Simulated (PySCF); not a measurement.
Spectrum to structure. Computed with TDDFT PBE0/def2-SVPD, vertical, gas phase, core orbitals frozen in the response (PySCF 2.14.0, density-fitted response routines). Geometries: GFN2-xTB, one conformer each.

```tsv
state	E (eV)	f
S1	4.24	0.0002
S2	7.06	0.015
S3	7.32	0.027
S4	7.41	0.037
S5	7.48	0.0066
S6	7.62	0.0002
```

Triplets computed (Tamm–Dancoff): 3.60, 5.99 eV.

Problem. Which candidate is it? All have the formula C6H12O.
A. `C/C=C(\C)OCC`
B. `CO[C@H](C)C1CC1`
C. `C1(CCC1)OCC`
D. `CCC(C=O)CC`
E. `C=C(C)CCCO`

Solution. D. Its S1, at 4.24 eV, is the lowest among the candidates; the nearest of the others has S1 at 5.76 eV. S1 is HOMO→LUMO (98%). S1 has the pattern of n→π* at C=O. At the same level the other candidates give, for their lowest levels:
- `C/C=C(\C)OCC`: 5.76 eV (f 0.004); 6.25 eV (f 0.016); 6.42 eV (f 0.003); 6.73 eV (f 0.292); 7.04 eV (f 0.019); T1 4.27 eV; HOMO -6.10, LUMO 0.77 eV
- `CCOC1CCC1`: 6.85 eV (f 0.024); 7.22 eV (f 0.020); 7.31 eV (f 0.013); 7.60 eV (f 0.014); 8.08 eV (f 0.017); T1 6.68 eV; HOMO -7.15, LUMO 0.82 eV
- `C=C(C)CCCO`: 6.73 eV (f 0.026); 6.92 eV (f 0.015); 7.11 eV (f 0.256); 7.26 eV (f 0.054); 7.48 eV (f 0.011); T1 4.39 eV; HOMO -7.17, LUMO 0.39 eV
- `CO[C@H](C)C1CC1`: 7.06 eV (f 0.018); 7.43 eV (f 0.006); 7.48 eV (f 0.021); 7.63 eV (f 0.005); 7.99 eV (f 0.006); T1 6.92 eV; HOMO -7.29, LUMO 0.90 eV

The values belong to the conformer `[CH3:1][CH2:2][CH:3]([CH:4]=[O:5])[CH2:6][CH3:7]`: C1–C2–C3–C4 65°, C2–C3–C4–O5 -119°, C2–C3–C6–C7 175°.

Without π bonds the low states may be Rydberg-like; a valence basis with one diffuse set may place them up to an eV too high.

Cost: 5 timed runs behind this (TDDFT PBE0/def2-SVPD; inputs of 19 atoms) took 37 to 96 s of wall time each (median 73 s), on one thread of various Arm Neoverse and Intel Xeon processors (where recorded). Some hosts were shared with other jobs, which can slow a run.
